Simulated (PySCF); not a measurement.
The numbers are results of B3LYP-D3(BJ)/def2-TZVP // PBE0-D4/def2-TZVP (PySCF), not measurements. All species are isolated molecules in the gas phase. One relaxed conformer stands for a flexible species; it need not be the lowest. B3LYP has the VWN-RPA correlation part, as in Gaussian. Delta-SCF ions had no search for a lower state. Excitations are Tamm–Dancoff values on a coarser integration grid. The basis has no diffuse functions, so Rydberg states are missing or too high.

Reference species (SMILES): `NC(C(B)=C)=C` (neutral, multiplicity 1).

```
Property                                 Result
--------------------------------------  -------
S1 excitation (TDA)                     3.24 eV
HOMO–LUMO gap                           3.78 eV
vertical ionisation energy (Delta-SCF)  8.11 eV
```

Changed species: `C(=C\B)/C=C/N`.

Problem. Give the shifts of the S1 excitation (TDA), HOMO–LUMO gap and vertical ionisation energy (Delta-SCF).

Solution. the S1 excitation (TDA) increases by 1.39 eV, to 4.63 eV; the HOMO–LUMO gap goes up by 0.35 eV, to 4.13 eV; the vertical ionisation energy (Delta-SCF) drops by 0.35 eV, to 7.76 eV.
